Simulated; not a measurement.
Reactions of C2H5ClSn (`C=[CH][SnH2][Cl]`).

Calculated with an electronic-structure code (gas phase, PBE0-D4/def2-TZVP geometries, no zero-point term in ΔE). CBS: MP2 limit from def2 TZ/QZ plus the TZ coupled-cluster correction, frozen cores. This one scheme is used for every species, atoms too. DFT in def2-TZVPP. B3LYP here is the variant with VWN-RPA as its local correlation; programs differ in this. Open shells (•) are unrestricted, without spin–orbit coupling. Spin–orbit coupling would lower the free atoms: a little for F. Elements past krypton have def2 core potentials. Bonds to Br, Se, Sn, Te are less sure, by a few kJ/mol each and by 10 to 20 or more in all where they break to atoms, as the def2 sets lack core-valence functions. Scalar relativity is left out up to krypton. Each species was taken in one conformer, which may not be the lowest.

```
                                                             reaction  B3LYP-D4 (kJ/mol)  ωB97M-V (kJ/mol)  HF/CBS(def2) (kJ/mol)
                       `C=[CH][SnH2][Cl]` + H₂ → `C=[CH][SnH3]` + HCl                 80                77                     76
                `C=[CH][SnH2][Cl]` + H₂Se → `[Cl][SnH2][SeH]` + `C=C`                -97               -93                   -102
                  `C=[CH][SnH2][Cl]` + HBr → `C=[CH][SnH2][Br]` + HCl                -14               -15                    -12
`C=[CH][SnH2][Cl]` + `C[SiH2][TeH]` → `C=C[Te][SiH2]C` + `[Cl][SnH3]`                 18                22                     29
                  `C=[CH][SnH2][Cl]` + HCl → `[Cl][SnH2][Cl]` + `C=C`               -107              -105                   -123
                   `C=[CH][SnH2][Cl]` + F• → `C=[CH][SnH][Cl]`• + H–F               -267              -260                   -156
                                `C=[CH][SnH2][Cl]` → `C[CH2][Sn][Cl]`               -138              -123                   -103
              `C=[CH][SnH2][Cl]` + `C=C` → `C=[CH][SnH2][CH]=C` + HCl                119               117                    141
```

Give the CCSD(T)/CBS values in the same order. (Best estimate.)

The program gave: 82, -94, -19, 23, -101, -264, -121, 112 kJ/mol.

Largest T1 diagnostic: 0.019, for `C=[CH][SnH][Cl]`•.

Wall times of runs on species here (2 to 13 atoms): PBE0-D4/def2-TZVPP single point (17 runs), 0.05 to 7.5 s each on 2 to 4 threads, plus one NVIDIA H100 GPU for one of the runs; B97M-V/def2-TZVPP single point (16 runs), 0.15 to 12 s each on 2 to 4 threads, plus one NVIDIA H100 GPU for one of the runs; CCSD(T)/def2-TZVPP single point (17 runs), 0.1 s to 8.6 min each on 2 to 4 threads, plus one NVIDIA H100 GPU for one of the runs; PBE0-D4/def2-TZVP vibrational analysis (16 runs), 0.15 s to 3.7 min each on 2 to 4 threads, plus one NVIDIA H100 GPU for one of the runs. They ran on various AMD EPYC, Arm Neoverse and Intel Xeon processors (where recorded). Some hosts and some GPUs were shared, and the program was a development build.
